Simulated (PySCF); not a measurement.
Species: Tc(PH2)(CO)5, C₅H₂O₅PTc (singlet state).
Cartesian coordinates in Å at the PBE0-D3(BJ)/def2-SVP level; atoms count from 1:
```xyz
14
C5H2O5PTc angstrom
Tc    -0.0011   -0.1487   -0.3470
P     -0.0029   -0.1277    2.2358
H      1.0267    0.8469    2.4372
H     -1.0355    0.8438    2.4358
C      0.0012   -0.1419   -2.2945
O      0.0031   -0.1186   -3.4378
C      1.9792   -0.1769   -0.2052
O      3.1125   -0.1923   -0.0944
C     -1.9820   -0.1166   -0.2107
O     -3.1154   -0.0960   -0.1022
C      0.0259    1.8253   -0.1420
O      0.0417    2.9531    0.0182
C     -0.0290   -2.1318   -0.1885
O     -0.0439   -3.2625   -0.0615
```

Computed with PBE0-D3(BJ)/def2-SVP geometry optimisation, gas phase, def2 core potentials past Kr (PySCF 2.14.0).

**Question.** Which atoms are bound to Tc1, and at what distances?

**Answer.** 6 atoms: C5 1.947 Å, C11 1.985 Å, C7 1.986 Å, C9 1.986 Å, C13 1.990 Å, P2 2.583 Å. The nearest atom not counted as bound is O6, at 3.09 Å.

**Question.** List the angles at Tc1.

**Answer.** 
```csv
angle,degrees,distance of the outer atoms (Å)
P2–Tc1–C5,179.3,4.53
C7–Tc1–C9,172.0,3.96
C11–Tc1–C13,169.5,3.96
C5–Tc1–C11,95.7,2.92
C5–Tc1–C13,94.8,2.90
C5–Tc1–C7,94.0,2.88
C5–Tc1–C9,94.0,2.88
C9–Tc1–C13,89.8,2.81
C7–Tc1–C13,89.7,2.80
C7–Tc1–C11,89.6,2.80
C9–Tc1–C11,89.5,2.79
P2–Tc1–C9,86.0,3.15
P2–Tc1–C7,86.0,3.14
P2–Tc1–C13,85.9,3.15
P2–Tc1–C11,83.6,3.08
```

**Question.** What is the shape at Tc1?

**Answer.** Distorted octahedral: the three widest angles are 179.3°, 172.0° and 169.5°, the others run from 83.6° to 95.7°. The Tc–C distances aren't all alike: 1.947 to 1.990 Å.

**Question.** What are the other bond lengths?

**Answer.** C5–O6 1.144 Å; C7–O8 and 3 like bonds 1.139 Å. (A selection.)

**Question.** Give some angles away from the centre.

**Answer.** Tc1–C5–O6 179.0°, Tc1–C7–O8 178.5°, Tc1–C9–O10 178.5°.

**Question.** What are the rotational constants (commonest isotopes, rigid rotor)?

**Answer.** A = 626.4, B = 611.4, C = 606.6 MHz: an asymmetric top.

Point group: Cs (every atom within 0.08 Å of its image). Charge 0, singlet. PBE0-D3(BJ)/def2-SVP frequencies: not computed here.

Timing: the PBE0-D3(BJ)/def2-SVP geometry optimisation behind this (14 atoms in its input) took 2.9 min (wall time) on one thread of AMD EPYC 9R14, with a peak memory of 0.99 GiB. The host was shared with other jobs.
